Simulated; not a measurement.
Tb3+, configuration [Xe] 4f7 5d1 (not the ground configuration).

All-electron calculation, Dirac Kohn-Sham, PBE, spin-unpolarised, spherical densities, finite nucleus; open shells fill j = l - 1/2 first; Fermi nuclear charge, rms radius 5.06 fm. Program: a radial shooting solver on a logarithmic mesh with Libxc functionals.

Energy parts (Ry):
total: -23432.0718
kinetic: 25624.3450
electron-nucleus: -57504.4323
Hartree: 8959.5920
exchange-correlation: -511.5766

Orbitals (lengths in bohr, moments of r in powers of bohr):
\begin{tabular}{lrrrr}
orbital & occ. & eigenvalue (Ry) & <r^2> & small-component weight \\ \hline
1s1/2 & 2 & -3809.765 & 0.0006317 & 5.88e-02 \\
2s1/2 & 2 & -633.6991 & 0.009831 & 1.30e-02 \\
2p1/2 & 2 & -602.3739 & 0.007125 & 1.31e-02 \\
2p3/2 & 4 & -547.5102 & 0.008356 & 1.21e-02 \\
3s1/2 & 2 & -142.9727 & 0.06540 & 4.14e-03 \\
3p1/2 & 2 & -129.3438 & 0.06082 & 4.08e-03 \\
3p3/2 & 4 & -118.0216 & 0.06782 & 3.81e-03 \\
3d3/2 & 4 & -94.52587 & 0.05397 & 3.69e-03 \\
3d5/2 & 6 & -92.05696 & 0.05592 & 3.61e-03 \\
4s1/2 & 2 & -30.72553 & 0.3293 & 1.33e-03 \\
4p1/2 & 2 & -25.37622 & 0.3454 & 1.25e-03 \\
4p3/2 & 4 & -22.83405 & 0.3832 & 1.15e-03 \\
4d3/2 & 4 & -14.01124 & 0.4350 & 9.85e-04 \\
4d5/2 & 6 & -13.54806 & 0.4496 & 9.58e-04 \\
4f5/2 & 6 & -3.05746 & 0.7797 & 6.03e-04 \\
4f7/2 & 1 & -2.99080 & 0.7991 & 5.93e-04 \\
5s1/2 & 2 & -5.90089 & 1.837 & 2.96e-04 \\
5p1/2 & 2 & -4.37380 & 2.256 & 2.42e-04 \\
5p3/2 & 4 & -3.99687 & 2.530 & 2.18e-04 \\
5d3/2 & 1 & -1.97610 & 4.764 & 1.17e-04 \\
5d5/2 & 0 & -1.93781 & 4.933 & 1.13e-04 \\
\end{tabular}

The highest occupied level is 5d3/2 at -26.886 eV. The density falls to 0.001 e/bohr^3 at r = 3.42 bohr.

The calculation behind this took 0.21 s (wall time) on one thread (processor not recorded).
